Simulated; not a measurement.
Values are calculated unless marked as measured or tabulated.
Species: neutral tin. Configuration: [Kr] 4d10 5s2 5p2.

Code: a radial shooting solver on a logarithmic mesh with Libxc functionals. Model: Dirac Kohn-Sham, BP86, spin-unpolarised, spherical densities, finite nucleus; open shells are shared between the two j in proportion to 2j + 1; Fermi nuclear charge, rms radius 4.6519 fm.

Energy parts (hartree):
part                        energy
total                  -6179.96400
kinetic                 6506.94514
electron-nucleus      -14999.90880
Hartree                 2479.35587
exchange-correlation    -166.35622

Orbitals (lengths in bohr, moments of r in powers of bohr):
orbital	occ.	eigenvalue (hartree)	<r^2>	<r^4>	small-component weight
1s1/2	2	-1065.686	0.001143	3.405e-06	3.37e-02
2s1/2	2	-160.8349	0.01851	0.0005912	7.14e-03
2p1/2	2	-150.2414	0.01376	0.0003810	7.16e-03
2p3/2	4	-141.7620	0.01506	0.0004479	6.84e-03
3s1/2	2	-31.04196	0.1316	0.02647	2.06e-03
3p1/2	2	-26.73739	0.1265	0.02568	2.01e-03
3p3/2	4	-25.18926	0.1350	0.02915	1.92e-03
3d3/2	4	-17.57884	0.1160	0.02493	1.80e-03
3d5/2	6	-17.25933	0.1186	0.02594	1.78e-03
4s1/2	2	-4.92105	0.7582	0.8575	5.57e-04
4p1/2	2	-3.48979	0.8564	1.139	4.96e-04
4p3/2	4	-3.21110	0.9166	1.308	4.69e-04
4d3/2	4	-0.97474	1.418	3.755	3.22e-04
4d5/2	6	-0.93645	1.458	3.986	3.14e-04
5s1/2	2	-0.39336	6.560	69.68	7.15e-05
5p1/2	0.666667	-0.15241	11.45	233.9	4.05e-05
5p3/2	1.33333	-0.13590	12.60	284.3	3.66e-05

The highest occupied level is 5p3/2 at -3.698 eV. The density falls to 0.001 e/bohr^3 at r = 4.73 bohr. The electron density at the nucleus is 1.912e+05 e/bohr^3. Summed over all electrons, <r^2> = 61.23 bohr^2, which gives a Langevin (diamagnetic) susceptibility term of -48.5 x 10^-6 cm^3/mol. For comparison, the ionisation energy in NIST's Atomic Spectra Database is 7.344 eV (measured). In exact Kohn-Sham theory the highest level is minus the ionisation energy, but local and semilocal functionals leave it too shallow, through self-interaction and a potential that decays too fast; potentials with the right tail come closer.

Beside tabulated values, note that spin-unpolarised runs miss the spin-polarisation part of the exchange energy of open shells.

Cost: the calculation behind this took 0.12 s on one thread (processor not recorded).
